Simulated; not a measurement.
Initial-state core-level shifts of neutral livermorium when its valence configuration changes from [Rn] 5f14 6d10 7s2 7p4. Calculated with a radial shooting solver on a logarithmic mesh with Libxc functionals: scalar-relativistic Kohn-Sham, LDA (Slater exchange, Perdew-Wang correlation), spin-polarised, spherical densities, point nucleus; open shells are filled with parallel spins first (spin-orbit coupling, left out, can overturn this in heavy ions). Shifts are changes of the shell-averaged eigenvalues in eV (positive: less bound).

[
 {"valence": "5f14 6d9 7s2 7p5", "3s": "-4.972", "4s": "-4.919", "5p": "-4.819", "6p": "-4.251"},
 {"valence": "5f13 6d9 7s2 7p6", "3s": "-21.602", "4s": "-21.022", "5p": "-18.978", "6p": "-11.495"},
 {"valence": "5f13 6d10 7s2 7p5", "3s": "-16.548", "4s": "-16.034", "5p": "-14.119", "6p": "-7.278"},
 {"valence": "5f12 6d10 7s2 7p6", "3s": "-33.444", "4s": "-32.359", "5p": "-28.363", "6p": "-14.532"},
 {"valence": "5f12.5 6d10 7s2 7p5.5", "3s": "-24.952", "4s": "-24.159", "5p": "-21.225", "6p": "-10.907"},
 {"valence": "5f14 6d10 7s1 7p5", "3s": "-2.388", "4s": "-2.397", "5p": "-2.384", "6p": "-2.276"},
 {"valence": "5f14 6d10 7s1.5 7p4.5", "3s": "-1.205", "4s": "-1.209", "5p": "-1.203", "6p": "-1.150"},
 {"valence": "5f14 6d10 7p6", "3s": "-4.708", "4s": "-4.724", "5p": "-4.696", "6p": "-4.468"}
]

Timing: 9 timed runs behind this took 0.39 to 0.42 s of wall time each (median 0.41 s), on one thread (processor not recorded).
